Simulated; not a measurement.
Consider the hydrogenolysis of the Si–C bond: `C[SiH](Cl)I` + H₂ → `Cl[SiH2]I` + CH₄.

Gas-phase electronic energies from the program, PBE0-D4/def2-TZVP geometries. CCSD(T)/CBS is the MP2 limit (def2-TZVPP, def2-QZVPP) plus CCSD(T) − MP2 in def2-TZVPP, frozen cores. This one scheme is used for every species. DFT in def2-TZVPP. B3LYP here is the variant with VWN-RPA as its local correlation; programs differ in this. Elements past krypton have def2 core potentials. For I outer-core shells are correlated without core-valence functions, which leaves a few kJ/mol of doubt a bond.

`C[SiH](Cl)I`:

Z-matrix (Å, degrees):
```
C
Si 1 1.851
H 1 1.092 2 110.0
H 1 1.093 2 109.8 3 119.9
H 1 1.091 2 110.5 3 -120.0
Cl 2 2.051 1 109.7 3 -179.2
I 2 2.439 1 110.0 3 60.5
H 2 1.479 1 113.2 3 -59.4
```

H₂:

```xyz
2

H    -0.069   -0.326    0.168
H     0.069    0.326   -0.168
```

`Cl[SiH2]I`:

Cartesian coordinates in Å:
```
Cl 1.966 -0.298 -0.234
Si -0.038 -0.133 0.129
I -1.015 1.636 -1.214
H -0.228 0.204 1.555
H -0.686 -1.409 -0.235
```

CH₄:

```xyz
5

C     0.000    0.000    0.000
H    -1.065   -0.218    0.073
H     0.381    0.281    0.981
H     0.156    0.822   -0.699
H     0.528   -0.884   -0.356
```

CCSD(T)/CBS gives -10.9 kJ/mol.

Problem. Another level gave -19.0 kJ/mol. Which?
A. B3LYP/def2-TZVPP
B. B2PLYP/def2-TZVPP
C. HF/def2-TZVPP
D. r2SCAN0/def2-TZVPP

Solution. B. B2PLYP -19.0, r2SCAN0 -14.1, HF/def2-TZVPP -36.5, B3LYP -25.3 kJ/mol.

Largest T1 diagnostic among the species: 0.008.

In def2-TZVPP, CCSD(T) changes the Hartree–Fock value by +22.8 kJ/mol (the triples alone add +4.4 kJ/mol) and MP2 changes it by +29.6 kJ/mol. Leaving LDA and LC-ωPBE aside and taking each functional with its dispersion term where it has one, the values, not all of them listed here, spread over 13.2 kJ/mol, from B2PLYP to revPBE-D4. LDA lies +8.1 kJ/mol from PBE without D4. The D4 term adds +10.7 kJ/mol with B3LYP and +5.9 kJ/mol with PBE0; it sums over pairs of atoms, weighted by their polarisabilities, and B3LYP, whose exchange is more repulsive, gets the larger term.

CCSD(T)/CBS has its own doubt, a few kJ/mol and more with outer-core shells, so smaller differences from it don't rank the levels.

Wall-clock times of runs on species here (2 to 8 atoms): revPBE-D4/def2-TZVPP single point (4 runs), 0.1 to 1.8 s each on 2 to 4 threads; PBE-D4/def2-TZVPP single point (4 runs), 0.1 to 2.1 s each on 2 to 4 threads; CCSD(T)/def2-QZVPP single point (2 runs), 0.15 to 4.8 s each on 2 threads; CCSD(T)/def2-TZVPP single point (4 runs), 0.1 s to 1.8 min each on 2 to 4 threads; MP2/def2-QZVPP single point (2 runs), 6 to 13 s each on 2 to 4 threads; PBE0-D4/def2-TZVP vibrational analysis (4 runs), 0.15 to 91 s each on 2 to 4 threads. The processor was Arm Neoverse V2 (where recorded). Some hosts were shared with other jobs. The program was a development build.
